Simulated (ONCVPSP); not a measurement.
# Cutoff test, radium (Ra), ONCV

ONCVPSP 4.0.1 input, shortened (lines: element, Z, core and valence counts, functional; n l f; lmax; l rc ep ncon nbas qcut; lloc lpopt rc5 dvloc0; l nproj debl; icmod fcfact rcfact), PBEsol, scalar-relativistic:

```
  Ra 88.00   13    4  -116133      upf
    1    0    2.00
    2    0    2.00
    2    1    6.00
    3    0    2.00
    3    1    6.00
    3    2   10.00
    4    0    2.00
    4    1    6.00
    4    2   10.00
    4    3   14.00
    5    0    2.00
    5    1    6.00
    5    2   10.00
    6    0    2.00
    6    1    6.00
    7    0    1.00
    7    1    1.00
    3
    0    2.50    0.00    4    9    4.20
    1    3.90    0.00    4    7    3.50
    2    3.35    0.45    3    8    2.60
    3    3.85    0.03    4    9    2.50
    4    5    2.40    3.00
    0    2    0.30
    1    2    2.10
    2    1    3.60
    3    2    1.90
    3    2.00    1.55
```

In the d channel the program set the typed energies aside and used 0.050 Ha.

Q: For each optimised wave give the share of its norm inside rc, the residual kinetic energy above qcut (Ha) and the cutoffs (Ha) for errors of 10, 1, 0.1 and 0.01 mHa per electron.

A:

| wave | norm inside rc | residual KE | 10 mHa | 1 mHa | 0.1 mHa | 0.01 mHa |
| --- | --- | --- | --- | --- | --- | --- |
| 6s | 0.928 | 4.6e-05 | 5.0 | 6.8 | 8.6 | 27.2 |
| 7s | 0.060 | 3.3e-05 | 3.5 | 6.4 | 8.1 | 13.5 |
| 6p | 0.982 | 1.9e-07 | 2.7 | 3.7 | 4.6 | 5.1 |
| 7p | 0.088 | 2.4e-07 | 1.8 | 2.9 | 3.7 | 4.5 |
| d projector 1 | 0.128 | 1.8e-04 | 1.8 | 2.7 | 4.2 | 18.4 |
| f projector 1 | 0.058 | 3.8e-03 | 2.4 | 7.1 | 21.9 | 26.2 |
| f projector 2 | 0.212 | 3.0e-01 | 26.7 | 31.3 | 43.5 | 69.7 |

The occupied waves need 6.8 Ha and 8.6 Ha for 1 and 0.1 mHa. The cutoffs count occupied waves only; projector 2 of the f channel, the hardest unoccupied one, needs 31 Ha at the loose tolerance.

Cost: the ONCVPSP run behind this took 6.7 s of wall time on one thread (processor not recorded).
